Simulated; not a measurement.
Reactions of `N#C[SiH2][GaH2]`.

Gas-phase electronic energies from the program, PBE0-D4/def2-TZVP geometries. CCSD(T)/CBS is the MP2 limit (def2-TZVPP, def2-QZVPP) plus CCSD(T) − MP2 in def2-TZVPP, frozen cores. This one scheme is used for every species, atoms too. Functionals use def2-TZVPP. B3LYP here is the variant with VWN-RPA as its local correlation; programs differ in this. Open shells (•) are unrestricted, without spin–orbit coupling. Spin–orbit coupling would lower the free atoms: a little for C, Si; clearly for Ga. For Ga outer-core shells are correlated without core-valence functions, so the limit isn't a true one: a few kJ/mol of doubt a bond, and 10 to 20 or more in all where bonds break to atoms. Scalar relativity is left out up to krypton. Each species was taken in one conformer, which may not be the lowest.

| reaction | CCSD(T)/def2-SVP (kcal/mol) | B97M-V (kcal/mol) | B3LYP-D4 (kcal/mol) | ωB97M-V (kcal/mol) | CCSD(T)/CBS(def2) (kcal/mol) |
| --- | --- | --- | --- | --- | --- |
| `N#C[SiH2][GaH2]` + PH₃ → `N#C[SiH2]P` + `[GaH3]` | 1.5 | -1.7 | 0.9 | -0.1 | 0.6 |
| `N#C[SiH2][GaH2]` + HCl → `N#C[SiH2]Cl` + `[GaH3]` | -14.9 | -17.5 | -15.1 | -16.9 | -15.4 |
| `N#C[SiH2][GaH2]` + `CCO` → `CC[O][GaH2]` + `N#C[SiH3]` | -14.4 | -10.7 | -11.0 | -10.7 | -11.2 |
| `N#C[SiH2][GaH2]` + `C=C[SiH3]` → `[SiH3]/C=[CH]\[GaH2]` + `N#C[SiH3]` | 5.9 | 6.7 | 6.7 | 5.4 | 4.5 |
| `N#C[SiH2][GaH2]` → C• + Ga• + 4 H• + N• + Si• | 582.5 | 625.5 | 620.2 | 622.0 | 622.0 |
| `N#C[SiH2][GaH2]` + NH₃ → `[NH2][GaH2]` + `N#C[SiH3]` | -11.8 | -7.0 | -7.8 | -8.6 | -9.2 |
| `N#C[SiH2][GaH2]` + H₂ → `N#C[SiH3]` + `[GaH3]` | -2.7 | -1.2 | 0.7 | -0.6 | 0.8 |
| `N#C[SiH2][GaH2]` + `[CH3][AlH][OH]` → `[CH3][AlH][O][SiH2][GaH2]` + `C#N` | -12.3 | -13.7 | -13.7 | -12.9 | -13.3 |
| `N#C[SiH2][GaH2]` + `c1ccsc1` → `N#Cc1cccs1` + `[SiH3][GaH2]` | 6.9 | 7.8 | 9.0 | 11.5 | 11.9 |
| `N#C[SiH2][GaH2]` + `N[SiH3]` → `N#C[SiH2]N[SiH3]` + `[GaH3]` | -11.0 | -10.9 | -10.0 | -11.3 | -10.4 |

Largest T1 diagnostic: 0.014, for `CC[O][GaH2]`.

Wall-clock times of runs on species here (2 to 13 atoms): CCSD(T)/def2-SVP single point (22 runs), 0.1 to 9 s each on 2 to 4 threads, plus one NVIDIA H100 GPU for one of the runs; PBE0-D4/def2-TZVP vibrational analysis (22 runs), 0.15 s to 3.5 min each on 2 to 4 threads, plus one NVIDIA H100 GPU for one of the runs. They ran on various AMD EPYC and Arm Neoverse processors (where recorded). Some hosts and some GPUs were shared with other jobs. The program was a development build.
